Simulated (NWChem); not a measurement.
System: AlAsH6O; SMILES of its parts [AsH3].[AlH2][OH]

The following NWChem deck was run.

```
start job
memory heap 200 mb stack 900 mb global 1100 mb
geometry units angstroms noautoz
  Al    -0.601341     1.606300    -0.079624
  H     -1.247481     1.472814     1.375596
  H     -1.483236     1.656751    -1.400167
  O      1.000210     2.252403    -0.231861
  H      1.499263     2.425609     0.576381
  As    -0.081589    -1.132992    -0.371818
  H      0.790443    -1.925977     0.592707
  H      0.609593    -1.628209    -1.633259
  H     -1.218563    -2.144355    -0.412071
end
basis spherical
  * library 6-31g*
end
dft
  xc rpbe cpbe96
  iterations 150
  mulliken
end
task dft energy
```

The geometry was optimised at B3LYP/6-31G* (spherical d).

### Question
What results follow from this input? (RPBE/6-31G* (spherical d).) Quantities: energy (Ha); highest occupied level (eV); orbital gap (eV); dipole (D).

### Answer
| Quantity | Value |
|---|---|
| energy (Ha) | -2556.70 |
| highest occupied level (eV) | -6.27 |
| orbital gap (eV) | 5.32 |
| dipole (D) | 3.54 |
